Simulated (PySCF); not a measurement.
Screening by computed properties: pick the candidate that meets the target.

Each SMILES stands for a single optimised conformer of the isolated species, non-relativistic unless stated; the electronic structure was computed with PySCF and density fitting.

The conformers computed, where there is a choice (atom-mapped SMILES and torsion angles):
- `[CH3:1]/[CH:2]=[N:3]\[NH:4][CH3:5]`: C2–N3–N4–C5 162°
- `[CH3:1][O:2][C:3](=[O:4])[c:5]1[p:6][cH:7][p:8][c:9]([CH3:10])[p:11]1`: C1–O2–C3–O4 -1°, O2–C3–C5–P6 -1°
- `[CH3:1][CH:2]([CH3:3])[C@@H:4]([CH3:5])[CH2:6][S:7](=[O:8])(=[O:9])[Cl:10]`: C1–C2–C4–C5 163°, C2–C4–C6–S7 170°, C4–C6–S7–O8 -41°
- `[SiH3:1][CH2:2][C:3]1=[CH:4][CH:5]=[CH:6][C:7]12[CH2:8][CH2:9]2`: Si1–C2–C3–C4 81°
- `[CH3:1][CH:2]([CH3:3])[O:4][Si@H:5]([CH3:6])[SiH2:7][CH2:8][Cl:9]`: C1–C2–O4–Si5 -155°, C2–O4–Si5–C6 -64°, O4–Si5–Si7–C8 -163°, Si5–Si7–C8–Cl9 -57°
- `[CH3:1][O:2][C@@H:3]([C@H:4]([F:5])[C:6](=[O:7])[Cl:8])[C:9]([F:10])([F:11])[F:12]`: C1–O2–C3–C4 165°, O2–C3–C4–F5 69°, C3–C4–C6–O7 -62°, O2–C3–C9–F10 -163°

Task: Wanted: HOMO energy below -8 eV (PBE0/pcSseg-1) and HOMO–LUMO gap below 6 eV (PBE0/pcSseg-1), at GFN2-xTB geometries. Which candidate meets both?
A. `C(c1pcpc(p1)C)(=O)OC`
B. `[Si@H](OC(C)C)([SiH2]CCl)C`
C. `C/C=N\NC`
D. `[SiH3]CC1=CC=CC12CC2`
E. `CC(C)[C@@H](C)CS(=O)(=O)Cl`
F. `C([C@@H](F)[C@H](OC)C(F)(F)F)(=O)Cl`
G. `C(c1cc(c(cc1)C#N)C#N)#N`

Result: G. Computed values:
```csv
species,HOMO energy,HOMO–LUMO gap
CC(C)[C@@H](C)CS(=O)(=O)Cl,-8.96 eV,7.65 eV
C(c1cc(c(cc1)C#N)C#N)#N,-8.80 eV,5.41 eV
C([C@@H](F)[C@H](OC)C(F)(F)F)(=O)Cl,-8.65 eV,7.11 eV
[Si@H](OC(C)C)([SiH2]CCl)C,-7.73 eV,7.51 eV
C(c1pcpc(p1)C)(=O)OC,-7.43 eV,4.44 eV
C/C=N\NC,-6.03 eV,6.74 eV
[SiH3]CC1=CC=CC12CC2,-5.80 eV,5.27 eV
```

Task: Wanted: dipole moment between 3 D and 6 D (PBE0/pcSseg-1) and smallest rotational constant below 0.5 GHz (GFN2-xTB), at GFN2-xTB geometries. Which candidate meets both?
A. `COC(=O)c1pcpc(C)p1`
B. `N#Cc1ccc(C#N)c(C#N)c1`
C. `N#Cc1cccc(C#N)c1C#N`
D. `C(=N/NC)/C`

Result: B. Computed values:
| species | dipole moment | smallest rotational constant |
| --- | --- | --- |
| COC(=O)c1pcpc(C)p1 | 1.27 D | 0.374 GHz |
| C(=N/NC)/C | 2.00 D | 2.476 GHz |
| N#Cc1ccc(C#N)c(C#N)c1 | 3.84 D | 0.481 GHz |
| N#Cc1cccc(C#N)c1C#N | 7.69 D | 0.556 GHz |

Run times: 8 timed runs behind this (PBE0/pcSseg-1 NMR shielding; inputs of 13 to 24 atoms) needed 37 s to 3 min of wall time each (median 55 s), on one thread of various AMD EPYC and Arm Neoverse processors (where recorded). Some hosts were shared with other jobs.
